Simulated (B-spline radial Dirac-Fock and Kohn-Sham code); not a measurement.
Photoelectron lines of Bh⁶⁺ at 227 eV

System: the Bh⁶⁺ ion, configuration [Rn] 5f14 6d1 (predicted ground configuration).

Method: Dirac-Hartree-Slater photoionisation with all multipoles and Dirac-Fock thresholds. Computed with a radial B-spline solver. The asymmetry parameter β is from the dipole term alone. Kinetic energies are from the vacuum level. Open shells are spread statistically over j, without multiplet splitting.

The last column is dσ/dΩ = σ/(4π) · [1 − (β/2) P₂(cos θ)] at θ = 0° from the beam of unpolarised light.

```csv
subshell,electrons,binding (eV),kinetic (eV),σ (kb),β,dσ/dΩ (kb/sr)
O6 (5f5/2),6,117.7,109.3,714,1.10,25.5
O7 (5f7/2),8,113.7,113.3,714,1.29,20.1
P1 (6s),2,180.8,46.17,57.2,-0.72,6.20
P2 (6p1/2),2,144.4,82.63,123,1.44,2.74
P3 (6p3/2),4,113.3,113.7,112,-0.46,11.0
P4 (6d3/2),0.4,73.93,153.1,3.31,0.62,0.181
P5 (6d5/2),0.6,71.60,155.4,5.89,-0.18,0.511
```

Branching ratios of the spin-orbit partners (statistical value in brackets): 5f 1.00 (1.33), 6p 0.91 (2.00), 6d 1.78 (1.50).
